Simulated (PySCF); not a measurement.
**Löwdin shares of the frontier orbitals**

In(CNMe)Cl3, C2H3Cl3InN.
Cartesian coordinates in Å at the PBE0-D3(BJ)/def2-SVP level; atoms count from 1:
```xyz
10
C2H3Cl3InN angstrom
In     0.1995    0.0368   -2.5418
C      0.0996    0.0068   -0.1952
N     -0.0052   -0.0181    0.9571
C     -0.1477   -0.0508    2.3580
H     -1.2158   -0.0885    2.6131
H      0.3010    0.8533    2.7918
H      0.3561   -0.9425    2.7554
Cl     2.5193    0.0651   -2.8939
Cl    -1.0014    2.0149   -2.9166
Cl    -0.9808   -1.9539   -2.9235
```

The calculation used TDDFT wB97X-D/def2-SVPD, vertical, gas phase, core orbitals frozen in the response, def2 core potentials past Kr (PySCF 2.14.0, density-fitted response routines). Spin–orbit coupling is left out.

Kohn–Sham orbitals with the atoms that hold most of them (Löwdin shares over 4%, at most four atoms; ? is withheld):

```
orbital  ε (eV)                                atoms
 LUMO+2    0.10               C2 43%, N3 29%, In1 9%
 LUMO+1    0.09        C2 44%, N3 30%, In1 9%, C4 4%
   LUMO   -0.01  In1 36%, Cl10 19%, Cl9 18%, Cl8 18%
   HOMO       ?                                    ?
 HOMO-1  -10.51   Cl8 44%, Cl9 27%, Cl10 23%, In1 6%
 HOMO-2  -10.52   Cl10 38%, Cl9 31%, Cl8 24%, In1 7%
 HOMO-3  -10.61   Cl9 40%, Cl10 32%, Cl8 21%, In1 7%
```

Q: Give the leading atoms of the HOMO.

A: Cl9 (bonded to In) 43%; Cl10 (bonded to In) 39%; Cl8 (bonded to In) 17%.

Q: What is the HOMO energy, and the HOMO–LUMO gap?

A: ε(HOMO) = -10.40 eV; the gap is 10.39 eV (0.3816 hartree).

Q: How does S1 compare with the orbital gap of 10.39 eV?

A: S1 is at 5.80 eV (f = 0.0001), 4.58 eV below the gap, made of HOMO→LUMO (89%). Without the coupling terms of the response equations the lowest excitation would equal the gap.

Next come S2 at 5.97 eV (f 0.0050), HOMO-3→LUMO (59%), HOMO-1→LUMO (31%); S3 at 5.98 eV (f 0.0037), HOMO-4→LUMO (67%), HOMO-2→LUMO (18%); S4 at 6.02 eV (f 0.073), HOMO-1→LUMO (50%), HOMO-3→LUMO (30%); S5 at 6.05 eV (f 0.077), HOMO-2→LUMO (67%), HOMO-4→LUMO (20%).

Orbitals of the list HOMO-3 to LUMO+2 that lie within 0.01 eV of each other are written together with a slash and their weights summed (≥ marks a lower bound); for degenerate orbitals outside that list single weights are arbitrary.

Löwdin shares depend on the basis, the more so with diffuse functions.

The TDDFT wB97X-D/def2-SVPD run behind this (10 atoms in its input) took 2.6 min on one thread of AMD EPYC 9B45, with a peak memory of 1.2 GiB. The host was shared with other jobs, which can slow a run.
